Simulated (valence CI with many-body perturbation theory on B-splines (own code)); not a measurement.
E1 transitions of Fr⁵⁴⁺

Computed by configuration interaction combined with many-body perturbation theory (CI+MBPT): five valence electrons over a frozen Dirac-Fock core [Ar] 3d10, radial functions for each j: 9 s, 9 p, 8 d, 6 f, 3 g, 1 h, with the one-electron correlation potential Σ1, the two-electron term Σ2, the three-electron term Σ3, Breit, model QED; selected CI, second order for the rest (own B-spline code, finite nucleus).

The last digits are not significant, and no measured levels were compared; by estimate large intervals hold to a few tenths of a per cent, small ones and those within an open d or f shell to about a per cent. Among the levels kept, up to 340 cm⁻¹ of a level comes from second order outside the variational space, and about a tenth of that is noise between levels of different J, which matters for small intervals.

Lines 1 to 50 of 199 in falling wavelength, among levels below 660.28 eV, chosen from the strongest by gf and those to the six lowest levels. Wavelengths and rates use the calculated energies. Electric multipoles are in the length gauge, E1 and E2 with the static RPA response of the core. Weak lines are less certain than strong ones. Lines between different terms over intervals too small for the method are left out, as are lines whose strength nearly cancels. The highest levels of a list are the least certain.

Levels are named by their leading jj configuration (3d3/2^4 stands for four electrons in 3d with j = 3/2), which in mixed levels can hold well under half, so a name can repeat and another be missing. Letters in brackets count levels of one name in rising energy.

| λ vac (Å) | Upper | Lower | A (s⁻¹) | S (a.u.) with core polarisation | S without |
| --- | --- | --- | --- | --- | --- |
| 657.0 | (4s^2 4p1/2 4p3/2^2) J=3/2 | (4s^2 4p1/2^2 4d3/2) J=3/2 | 4.42e+03 | 2.48e-06 | 2.68e-06 |
| 483.4 | (4s^2 4p1/2 4p3/2^2) J=5/2 | (4s^2 4p1/2^2 4d3/2) J=3/2 | 7.80e+05 | 2.61e-04 | 2.76e-04 |
| 403.3 | (4s^2 4p1/2^2 4d5/2) J=5/2 | (4s^2 4p1/2 4p3/2^2) J=5/2 | 1.45e+06 | 2.81e-04 | 2.98e-04 |
| 360.8 | (4s^2 4p1/2 4p3/2^2) J=1/2 | (4s^2 4p1/2^2 4d3/2) J=3/2 | 2.06e+04 | 9.56e-07 | 9.65e-07 |
| 330.4 | (4s^2 4p1/2^2 4d5/2) J=5/2 | (4s^2 4p1/2 4p3/2^2) J=3/2 | 1.36e+06 | 1.46e-04 | 1.55e-04 |
| 119.4 | (4s 4p1/2^2 4p3/2 4d3/2) J=3/2 [a] | (4s^2 4p1/2 4p3/2 4d3/2) J=1/2 [b] | 1.81e+09 | 6.08e-03 | 6.43e-03 |
| 119.0 | (4s 4p1/2^2 4p3/2 4d3/2) J=1/2 [a] | (4s^2 4p1/2 4p3/2 4d3/2) J=1/2 [b] | 2.09e+09 | 3.49e-03 | 3.69e-03 |
| 119.0 | (4s 4p1/2^2 4p3/2 4d3/2) J=5/2 [a] | (4s^2 4p1/2 4p3/2 4d3/2) J=3/2 [b] | 4.70e+09 | 2.35e-02 | 2.48e-02 |
| 109.5 | (4s 4p1/2^2 4p3/2 4d3/2) J=7/2 | (4s^2 4p1/2 4p3/2 4d3/2) J=5/2 [b] | 1.20e+10 | 6.22e-02 | 6.57e-02 |
| 103.4 | (4s 4p1/2^2 4p3/2 4d5/2) J=3/2 [a] | (4s^2 4p1/2 4p3/2 4d5/2) J=1/2 | 1.49e+09 | 3.25e-03 | 3.43e-03 |
| 102.4 | (4s 4p1/2^2 4p3/2 4d3/2) J=3/2 [b] | (4s^2 4p1/2 4p3/2 4d3/2) J=1/2 [b] | 4.54e+09 | 9.61e-03 | 1.01e-02 |
| 101.8 | (4s 4p1/2^2 4p3/2 4d5/2) J=3/2 [a] | (4s^2 4p1/2 4p3/2 4d5/2) J=3/2 [b] | 1.49e+09 | 3.09e-03 | 3.27e-03 |
| 101.4 | (4s 4p1/2^2 4p3/2 4d3/2) J=3/2 [b] | (4s^2 4p1/2 4p3/2 4d3/2) J=3/2 [b] | 1.11e+10 | 2.29e-02 | 2.41e-02 |
| 100.6 | (4s 4p1/2^2 4p3/2 4d5/2) J=9/2 | (4s^2 4p1/2 4p3/2 4d5/2) J=9/2 | 1.38e+10 | 6.93e-02 | 7.32e-02 |
| 99.88 | (4s 4p1/2 4p3/2^3) J=3/2 [a] | (4s^2 4p3/2^3) J=3/2 | 2.43e+09 | 4.77e-03 | 5.05e-03 |
| 99.64 | (4s 4p1/2^2 4p3/2 4d5/2) J=7/2 [a] | (4s^2 4p1/2 4p3/2 4d5/2) J=7/2 [b] | 8.66e+09 | 3.38e-02 | 3.58e-02 |
| 99.49 | (4s 4p1/2^2 4p3/2 4d3/2) J=3/2 [b] | (4s^2 4p1/2 4p3/2 4d3/2) J=5/2 [b] | 2.24e+09 | 4.35e-03 | 4.59e-03 |
| 99.12 | (4s 4p1/2^2 4p3/2 4d3/2) J=5/2 [a] | (4s^2 4p1/2 4p3/2 4d3/2) J=7/2 | 3.97e+09 | 1.15e-02 | 1.21e-02 |
| 98.72 | (4s 4p1/2^2 4p3/2 4d5/2) J=7/2 [a] | (4s^2 4p1/2 4p3/2 4d5/2) J=5/2 [b] | 1.25e+10 | 4.75e-02 | 5.02e-02 |
| 97.40 | (4s 4p1/2^2 4p3/2^2) J=5/2 | (4s^2 4p1/2 4p3/2^2) J=5/2 | 1.56e+10 | 4.27e-02 | 4.52e-02 |
| 95.84 | (4s 4p1/2^2 4p3/2 4d3/2) J=1/2 [b] | (4s^2 4p1/2 4p3/2 4d3/2) J=1/2 [b] | 1.66e+10 | 1.44e-02 | 1.52e-02 |
| 95.02 | (4s 4p1/2^2 4p3/2 4d3/2) J=1/2 [b] | (4s^2 4p1/2 4p3/2 4d3/2) J=3/2 [b] | 7.97e+09 | 6.75e-03 | 7.13e-03 |
| 94.92 | (4s 4p1/2^2 4p3/2 4d3/2) J=5/2 [b] | (4s^2 4p1/2 4p3/2 4d3/2) J=3/2 [b] | 2.69e+09 | 6.82e-03 | 7.20e-03 |
| 94.67 | (4s 4p1/2^2 4p3/2 4d5/2) J=9/2 | (4s^2 4p1/2 4p3/2 4d5/2) J=7/2 [a] | 2.67e+10 | 1.12e-01 | 1.18e-01 |
| 94.51 | (4s 4p1/2^2 4p3/2 4d3/2) J=5/2 [a] | (4s^2 4p1/2 4p3/2 4d3/2) J=3/2 [a] | 6.51e+09 | 1.63e-02 | 1.72e-02 |
| 94.05 | (4s 4p1/2^2 4p3/2 4d3/2) J=7/2 | (4s^2 4p1/2 4p3/2 4d3/2) J=7/2 | 1.93e+10 | 6.35e-02 | 6.70e-02 |
| 93.98 | (4s 4p1/2^2 4p3/2 4d3/2) J=3/2 [a] | (4s^2 4p1/2 4p3/2 4d3/2) J=1/2 [a] | 3.95e+09 | 6.47e-03 | 6.84e-03 |
| 93.91 | (4s 4p1/2^2 4p3/2 4d3/2) J=3/2 [a] | (4s^2 4p1/2 4p3/2 4d3/2) J=3/2 [a] | 1.57e+10 | 2.56e-02 | 2.70e-02 |
| 93.82 | (4s 4p1/2^2 4p3/2 4d3/2) J=5/2 [a] | (4s^2 4p1/2 4p3/2 4d3/2) J=5/2 [a] | 1.93e+10 | 4.73e-02 | 4.99e-02 |
| 93.82 | (4s 4p1/2^2 4p3/2 4d5/2) J=5/2 [a] | (4s^2 4p1/2 4p3/2 4d5/2) J=5/2 [a] | 2.03e+10 | 4.98e-02 | 5.26e-02 |
| 93.78 | (4s 4p1/2^2 4p3/2 4d3/2) J=1/2 [a] | (4s^2 4p1/2 4p3/2 4d3/2) J=1/2 [a] | 2.36e+10 | 1.92e-02 | 2.03e-02 |
| 93.71 | (4s 4p1/2^2 4p3/2 4d3/2) J=1/2 [a] | (4s^2 4p1/2 4p3/2 4d3/2) J=3/2 [a] | 1.01e+10 | 8.21e-03 | 8.67e-03 |
| 93.24 | (4s 4p1/2^2 4p3/2 4d3/2) J=3/2 [a] | (4s^2 4p1/2 4p3/2 4d3/2) J=5/2 [a] | 1.57e+10 | 2.51e-02 | 2.65e-02 |
| 93.23 | (4s 4p1/2^2 4p3/2 4d3/2) J=5/2 [b] | (4s^2 4p1/2 4p3/2 4d3/2) J=5/2 [b] | 1.23e+10 | 2.95e-02 | 3.11e-02 |
| 93.12 | (4s 4p1/2^2 4p3/2 4d5/2) J=7/2 [b] | (4s^2 4p1/2 4p3/2 4d5/2) J=7/2 [b] | 7.60e+09 | 2.42e-02 | 2.56e-02 |
| 92.78 | (4s 4p1/2^2 4p3/2 4d5/2) J=1/2 | (4s^2 4p1/2 4p3/2 4d5/2) J=1/2 | 4.68e+09 | 3.69e-03 | 3.90e-03 |
| 92.48 | (4s 4p1/2^2 4p3/2^2) J=5/2 | (4s^2 4p1/2 4p3/2^2) J=3/2 | 2.27e+10 | 5.31e-02 | 5.61e-02 |
| 92.32 | (4s 4p1/2^2 4p3/2 4d5/2) J=7/2 [b] | (4s^2 4p1/2 4p3/2 4d5/2) J=5/2 [b] | 1.19e+10 | 3.69e-02 | 3.89e-02 |
| 92.04 | (4s 4p1/2^2 4p3/2 4d5/2) J=5/2 [a] | (4s^2 4p1/2 4p3/2 4d5/2) J=3/2 [a] | 2.62e+10 | 6.04e-02 | 6.38e-02 |
| 91.80 | (4s 4p1/2 4p3/2^3) J=5/2 | (4s^2 4p3/2^3) J=3/2 | 2.59e+10 | 5.93e-02 | 6.27e-02 |
| 91.49 | (4s 4p1/2^2 4p3/2 4d5/2) J=1/2 | (4s^2 4p1/2 4p3/2 4d5/2) J=3/2 [b] | 4.16e+10 | 3.15e-02 | 3.32e-02 |
| 90.54 | (4s 4p1/2^2 4p3/2 4d5/2) J=3/2 [b] | (4s^2 4p1/2 4p3/2 4d5/2) J=1/2 | 2.33e+10 | 3.41e-02 | 3.60e-02 |
| 90.02 | (4s 4p1/2^2 4p3/2^2) J=1/2 | (4s^2 4p1/2 4p3/2^2) J=1/2 | 5.07e+10 | 3.65e-02 | 3.85e-02 |
| 89.31 | (4s 4p1/2^2 4p3/2 4d5/2) J=3/2 [b] | (4s^2 4p1/2 4p3/2 4d5/2) J=3/2 [b] | 3.05e+10 | 4.29e-02 | 4.53e-02 |
| 89.27 | (4s 4p1/2^2 4p3/2 4d3/2) J=7/2 | (4s^2 4p1/2 4p3/2 4d3/2) J=5/2 [a] | 4.43e+09 | 1.24e-02 | 1.32e-02 |
| 88.75 | (4s 4p1/2^2 4p3/2 4d5/2) J=3/2 [a] | (4s^2 4p1/2 4p3/2 4d5/2) J=5/2 [a] | 3.75e+10 | 5.17e-02 | 5.46e-02 |
| 88.74 | (4s 4p1/2^2 4p3/2^2) J=3/2 | (4s^2 4p1/2 4p3/2^2) J=1/2 | 2.18e+07 | 3.00e-05 | 3.12e-05 |
| 87.45 | (4s 4p1/2^2 4p3/2 4d5/2) J=7/2 [a] | (4s^2 4p1/2 4p3/2 4d5/2) J=9/2 | 1.61e+10 | 4.24e-02 | 4.48e-02 |
| 87.16 | (4s 4p1/2^2 4p3/2 4d5/2) J=3/2 [a] | (4s^2 4p1/2 4p3/2 4d5/2) J=3/2 [a] | 1.10e+10 | 1.43e-02 | 1.51e-02 |
| 85.45 | (4s 4p1/2^2 4p3/2 4d5/2) J=5/2 [b] | (4s^2 4p1/2 4p3/2 4d5/2) J=7/2 [b] | 5.19e+10 | 9.59e-02 | 1.01e-01 |

Time and hardware: the calculation behind this took 3.9 min of wall time on one thread of Arm Neoverse V1. The host was shared, so the time is rough.
